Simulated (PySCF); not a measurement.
Choosing a molecule for a target property.

Each SMILES stands for a single optimised conformer of the isolated species, non-relativistic unless stated; the electronic structure was computed with PySCF and density fitting.

Dipoles, sizes and rotational constants follow the conformer. The torsions of the flexible species, by atom-mapped SMILES:
- `[CH3:1]/[CH:2]=[CH:3]/[CH2:4][NH:5][CH3:6]`: C2–C3–C4–N5 112°, C3–C4–N5–C6 68°
- `[CH3:1][C:2]([CH3:3])([Cl:4])[CH2:5][Cl:6]`: C1–C2–C5–Cl6 -64°
- `[CH2:1]=[N:2][C@H:3]([CH3:4])[CH2:5][CH3:6]`: C1–N2–C3–C4 -121°, N2–C3–C5–C6 -69°
- `[CH2:1]=[CH:2][CH2:3][SiH2:4][O:5][SiH2:6][SiH3:7]`: C1–C2–C3–Si4 -104°, C2–C3–Si4–O5 57°, C3–Si4–O5–Si6 5°, Si4–O5–Si6–Si7 53°
- `[CH2:1]=[C:2]([CH3:3])[CH2:4][NH:5][CH3:6]`: C1–C2–C4–N5 -118°, C2–C4–N5–C6 180°
- `[CH2:1]=[CH:2][CH2:3]/[CH:4]=[CH:5]/[O:6][CH:7]([F:8])[F:9]`: C1–C2–C3–C4 -117°, C2–C3–C4–C5 -113°, C4–C5–O6–C7 -13°, C5–O6–C7–F8 -166°
- `[CH2:1]=[CH:2][CH2:3][CH2:4][CH2:5][NH2:6]`: C1–C2–C3–C4 -122°, C2–C3–C4–C5 175°, C3–C4–C5–N6 65°, H–N6–C5–C4 -63°, H–N6–C5–C4 56°

Question: Wanted: lowest triplet excitation (Tamm–Dancoff) above 6 eV (TDA PBE0/def2-SVPD) and electronic spatial extent ⟨r²⟩ about the centre of nuclear charge above 800 bohr² (PBE0/def2-SVPD), at GFN2-xTB geometries. Which candidate meets both?
A. `O=[S@]1OCC(F)(F)O1`
B. `C=N[C@H](C)CC`
C. `CC(C)(Cl)CCl`
D. `C/C=C/CNC`

Answer: C. Computed values:
```
           species  lowest triplet excitation (Tamm–Dancoff)  electronic spatial extent ⟨r²⟩ about the centre of nuclear charge
     C=N[C@H](C)CC                                   4.07 eV                                                          689 bohr²
         C/C=C/CNC                                   4.35 eV                                                          902 bohr²
O=[S@]1OCC(F)(F)O1                                   4.65 eV                                                          947 bohr²
      CC(C)(Cl)CCl                                   6.40 eV                                                          995 bohr²
```

Question: Wanted: HOMO energy between -7.3 eV and -7 eV (PBE0/def2-SVPD) and smallest rotational constant below 1.3 GHz (GFN2-xTB), at GFN2-xTB geometries. Which candidate meets both?
A. `C/C=C/CNC`
B. `C=CC[SiH2]O[SiH2][SiH3]`
C. `C(C(C)=C)NC`
D. `C(/CC=C)=C\OC(F)F`
E. `FC1(F)O[S@@](=O)OC1`

Answer: B. Computed values:
| species | HOMO energy | smallest rotational constant |
| --- | --- | --- |
| FC1(F)O[S@@](=O)OC1 | -9.04 eV | 1.236 GHz |
| C(/CC=C)=C\OC(F)F | -7.39 eV | 0.591 GHz |
| C=CC[SiH2]O[SiH2][SiH3] | -7.18 eV | 0.777 GHz |
| C(C(C)=C)NC | -6.52 eV | 1.702 GHz |
| C/C=C/CNC | -6.23 eV | 1.409 GHz |

Question: Wanted: dipole moment below 0.8 D (PBE0/def2-SVPD) and lowest singlet excitation below 5.8 eV (TDDFT PBE0/def2-SVPD), at GFN2-xTB geometries. Which candidate meets both?
A. `[S@]1(=O)OC(F)(F)CO1`
B. `C/C=C/CNC`
C. `C=CC[SiH2]O[SiH2][SiH3]`
D. `C(CCC=C)N`

Answer: C. Computed values:
| species | dipole moment | lowest singlet excitation |
| --- | --- | --- |
| C=CC[SiH2]O[SiH2][SiH3] | 0.70 D | 5.69 eV |
| C(CCC=C)N | 0.99 D | 6.22 eV |
| C/C=C/CNC | 1.20 D | 5.45 eV |
| [S@]1(=O)OC(F)(F)CO1 | 2.67 D | 5.84 eV |

Cost: 8 timed runs behind this (TDDFT PBE0/def2-SVPD; inputs of 10 to 19 atoms) took 26 s to 2.5 min of wall time each (median 30 s), on one thread of various Arm Neoverse and Intel Xeon processors (where recorded). Some hosts were shared with other jobs, which can slow a run.
